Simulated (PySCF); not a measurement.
Isomers of C7H12, mass 96.094 u with the commonest isotopes. Method: PBE0/pcSseg-1 in PySCF (dipole) on a GFN2-xTB geometry, gas phase. One conformer each, none proved a minimum here; rigid rotors.

Task: Order these by rotational constant C, largest first.
A. `C=C=CC(C)(C)C`
B. `[CH2:1]=[C:2]=[CH:3][CH2:4][CH2:5][CH2:6][CH3:7]` with C2–C3–C4–C5 -117°, C3–C4–C5–C6 -179°, C4–C5–C6–C7 180° (butylallene)
C. `C[C@@H]1C[C@@]12C[C@@H]2C`
D. `[CH3:1][CH2:2][C@@H:3]1[CH:4]=[CH:5][CH2:6][CH2:7]1` with C1–C2–C3–C4 56°, C2–C3–C4–C5 -115°, C4–C5–C6–C7 -8°, C5–C6–C7–C3 12°, C2–C3–C7–C6 109°
E. `[CH:1]#[C:2][CH:3]([CH2:4][CH3:5])[CH2:6][CH3:7]` with C2–C3–C4–C5 63°, C2–C3–C6–C7 -63° (3-ethyl-1-pentyne)
F. `[CH2:1]=[CH:2][CH2:3][C:4]1([CH3:5])[CH2:6][CH2:7]1` with C1–C2–C3–C4 122°, C2–C3–C4–C5 -65°

Result: D (2081 MHz), C (1754 MHz), A (1610 MHz), F (1512 MHz), E (1334 MHz), B (849.5 MHz).

Task: Order these by rotational constant A, largest first.
A. `[CH2:1]=[CH:2][CH2:3][C:4]1([CH3:5])[CH2:6][CH2:7]1` with C1–C2–C3–C4 122°, C2–C3–C4–C5 -65°
B. `[CH3:1][CH2:2][C@@H:3]1[CH:4]=[CH:5][CH2:6][CH2:7]1` with C1–C2–C3–C4 56°, C2–C3–C4–C5 -115°, C4–C5–C6–C7 -8°, C5–C6–C7–C3 12°, C2–C3–C7–C6 109° (3-ethylcyclopentene)
C. `[CH2:1]=[C:2]=[CH:3][CH2:4][CH2:5][CH2:6][CH3:7]` with C2–C3–C4–C5 -117°, C3–C4–C5–C6 -179°, C4–C5–C6–C7 180°
D. `C[C@@H]1C[C@@]12C[C@@H]2C`
E. `[CH:1]#[C:2][CH:3]([CH2:4][CH3:5])[CH2:6][CH3:7]` with C2–C3–C4–C5 63°, C2–C3–C6–C7 -63°

Result: C (9579 MHz), A (5157 MHz), D (4379 MHz), B (4159 MHz), E (3465 MHz).

Task: Order these by out-of-plane moment Σ m c² = (Ia + Ib − Ic)/2, largest first.
A. `C[C@@H]1C[C@@]12C[C@@H]2C`
B. `[CH2:1]=[C:2]=[CH:3][CH2:4][CH2:5][CH2:6][CH3:7]` with C2–C3–C4–C5 -117°, C3–C4–C5–C6 -179°, C4–C5–C6–C7 180°
C. `[CH2:1]=[CH:2][CH2:3][C:4]1([CH3:5])[CH2:6][CH2:7]1` with C1–C2–C3–C4 122°, C2–C3–C4–C5 -65°
D. `[CH:1]#[C:2][CH:3]([CH2:4][CH3:5])[CH2:6][CH3:7]` with C2–C3–C4–C5 63°, C2–C3–C6–C7 -63° (3-ethyl-1-pentyne)
E. `[CH3:1][CH2:2][C@@H:3]1[CH2:4][C:5]12[CH2:6][CH2:7]2` with C1–C2–C3–C4 159°
F. `[CH3:1][CH2:2][C@@H:3]1[CH:4]=[CH:5][CH2:6][CH2:7]1` with C1–C2–C3–C4 56°, C2–C3–C4–C5 -115°, C4–C5–C6–C7 -8°, C5–C6–C7–C3 12°, C2–C3–C7–C6 109°
G. `C=C=CC(C)(C)C`

Result: G (56.77 u·Å²), F (54.96 u·Å²), A (48.36 u·Å²), C (33.18 u·Å²), E (29.70 u·Å²), B (20.99 u·Å²), D (16.53 u·Å²).

```csv
SMILES,point group,Ia (u·Å²),Ib (u·Å²),Ic (u·Å²),κ,μa (D),μb (D),μc (D)
C=CCC1(C)CC1,C1,98.00,302.60,334.23,-0.91,0.21,0.04,0.03
C[C@@H]1C[C@@]12C[C@@H]2C,C1,115.40,269.53,288.21,-0.91,0.04,0.13,0.08
C=C=CCCCC,C1,52.76,584.15,594.92,-1.00,0.52,0.06,0.09
C#CC(CC)CC,Cs,145.85,266.16,378.96,-0.47,0.00,0.64,0.04
C=C=CC(C)(C)C,Cs,115.01,312.36,313.82,-0.99,0.39,0.13,0.00
CC[C@@H]1CC12CC2,C1,117.50,261.01,319.11,-0.74,0.11,0.00,0.00
CC[C@@H]1C=CCC1,–,121.52,231.30,242.91,-0.90,0.05,0.15,0.01
```

Run times: 7 timed runs behind this (PBE0/pcSseg-1 NMR shielding; inputs of 19 atoms) took 18 to 45 s of wall time each (median 24 s), on one thread of various Arm Neoverse and Intel Xeon processors (where recorded). Some hosts were shared with other jobs, which can slow a run.
